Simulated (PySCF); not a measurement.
CH4BClFN (SMILES CNB(F)Cl), singlet, at a GFN2-xTB geometry; HF/6-31G, IEF-PCM(water) in PySCF.

This input is right and runs as meant.

The PySCF input:
```python
from pyscf import gto, scf, solvent

mol = gto.Mole()
mol.atom = '''
    B     0.199998    0.011014    0.145240
    Cl   -0.556239   -0.017867    1.705818
    F     1.530056    0.078062    0.086197
    N    -0.547492   -0.033900   -1.017080
    C    -0.036655   -0.016231   -2.375314
    H    -1.553736   -0.084600   -0.968243
    H    -0.423295    0.850450   -2.914206
    H    -0.333369   -0.923999   -2.903469
    H     1.048344    0.038948   -2.343517
'''
mol.basis = '6-31g'
mol.charge = 0
mol.spin = 0
mol.verbose = 4
mol.build()

mf = scf.RHF(mol)
mf = mf.PCM()
mf.with_solvent.method = 'IEF-PCM'
mf.with_solvent.eps = 78.3553
mf.kernel()
```

It converges to -678.30973 Eh.

Edit:
```diff
 mf.with_solvent.method = 'IEF-PCM'
-mf.with_solvent.eps = 78.3553
+mf.with_solvent.eps = 'water'
 mf.kernel()
```

**Question.** What happens when this is run?

**Answer.** Eps was given the solvent's name. The program stops before any SCF cycle: `TypeError: unsupported operand type(s) for -: 'str' and 'float'`.

Edit:
```diff
 mf = scf.RHF(mol)
-mf = mf.PCM()
-mf.with_solvent.method = 'IEF-PCM'
-mf.with_solvent.eps = 78.3553
+mf.PCM()
 mf.kernel()
```

**Question.** What does the program do after this edit?

**Answer.** mf.PCM() returns a new object, which wasn't kept. The run ends without an error, but with the wrong result: -678.30144 Eh against -678.30973 Eh for the correct input (5.20 kcal/mol).
